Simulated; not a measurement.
Cartesian coordinates (Å):
```xyz
24

C     -0.7265     1.1685     0.6578
B      0.5367     1.5483    -0.4196
B     -0.5367    -1.5483     0.4196
B      1.0218    -0.9054     0.9989
B     -1.0218     0.9054    -0.9989
B      0.8600     0.8453     1.1864
B     -0.4988    -0.2322     1.5997
C      0.7266    -1.1685    -0.6578
B     -0.8601    -0.8453    -1.1864
B      0.4987     0.2322    -1.5997
B      1.6618     0.1951    -0.2491
B     -1.6618    -0.1951     0.2491
H     -1.2454     2.0031     1.1276
H      0.8315     2.6834    -0.6423
H     -0.8315    -2.6834     0.6423
H      1.7670    -1.6115     1.6080
H     -1.7670     1.6115    -1.6080
H      1.3704     1.5113     2.0353
H     -0.8949    -0.2852     2.7244
H      1.2454    -2.0031    -1.1276
H     -1.3705    -1.5113    -2.0353
H      0.8949     0.2852    -2.7244
H      2.8340     0.2233    -0.4727
H     -2.8340    -0.2233     0.4728
```
Charge 0, multiplicity 1.

Method: the program with frozen-core CCSD(T)/def2-SVP // B3LYP-D3(BJ)/def2-SVP.

HF energy: -329.41690 Ha
MP2 correlation energy: -1.27133 Ha

### Question
Estimate the CCSD correlation energy, the (T) correction, the total energy and the T1 diagnostic.

### Answer

| Quantity | Value |
|---|---|
| CCSD correlation energy | -1.32398 Ha |
| (T) correction | -0.06675 Ha |
| CCSD(T) total energy | -330.80764 Ha |
| T1 diagnostic | 0.008 |
